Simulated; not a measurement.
The numbers below are computed, except where a source is named.
The francium ion Fr2+, 85 electrons, occupied as [Hg] 6p5.

Code: a radial shooting solver on a logarithmic mesh with Libxc functionals. Model: Dirac Kohn-Sham, BLYP, spin-unpolarised, spherical densities, finite nucleus; open shells fill j = l - 1/2 first; Fermi nuclear charge, rms radius 5.6951 fm.

Energy parts (hartree):
total: -24318.6728
kinetic: 28951.9863
electron-nucleus: -62007.4680
Hartree: 9170.3855
exchange-correlation: -433.5766

Orbitals (lengths in bohr, moments of r in powers of bohr; r(90%) holds 90 % of the orbital's charge):
| orbital | occ. | eigenvalue (hartree) | r(90%) | small-component weight |
|---|---|---|---|---|
| 1s1/2 | 2 | -3716.285 | 0.0273 | 1.12e-01 |
| 2s1/2 | 2 | -679.7079 | 0.0969 | 2.61e-02 |
| 2p1/2 | 2 | -654.6974 | 0.0843 | 2.62e-02 |
| 2p3/2 | 4 | -547.7747 | 0.0969 | 2.26e-02 |
| 3s1/2 | 2 | -168.0602 | 0.236 | 8.87e-03 |
| 3p1/2 | 2 | -156.6070 | 0.227 | 8.83e-03 |
| 3p3/2 | 4 | -132.3471 | 0.251 | 7.78e-03 |
| 3d3/2 | 4 | -113.6612 | 0.226 | 7.67e-03 |
| 3d5/2 | 6 | -108.6047 | 0.233 | 7.40e-03 |
| 4s1/2 | 2 | -41.07375 | 0.502 | 3.14e-03 |
| 4p1/2 | 2 | -35.98762 | 0.507 | 3.04e-03 |
| 4p3/2 | 4 | -29.84945 | 0.557 | 2.64e-03 |
| 4d3/2 | 4 | -21.59639 | 0.572 | 2.43e-03 |
| 4d5/2 | 6 | -20.45426 | 0.588 | 2.33e-03 |
| 4f5/2 | 6 | -9.66398 | 0.618 | 1.98e-03 |
| 4f7/2 | 8 | -9.38391 | 0.626 | 1.94e-03 |
| 5s1/2 | 2 | -8.68026 | 1.06 | 9.33e-04 |
| 5p1/2 | 2 | -6.80891 | 1.13 | 8.44e-04 |
| 5p3/2 | 4 | -5.49118 | 1.25 | 7.11e-04 |
| 5d3/2 | 4 | -2.78508 | 1.49 | 5.25e-04 |
| 5d5/2 | 6 | -2.60201 | 1.54 | 4.96e-04 |
| 6s1/2 | 2 | -1.58950 | 2.49 | 1.99e-04 |
| 6p1/2 | 2 | -1.10808 | 2.88 | 1.51e-04 |
| 6p3/2 | 3 | -0.92331 | 3.23 | 1.20e-04 |

The highest occupied level is 6p3/2 at -25.124 eV. The electron density at the nucleus is 4.088e+06 e/bohr^3.

Cost: the calculation behind this took 0.23 s of wall time on one thread (processor not recorded).
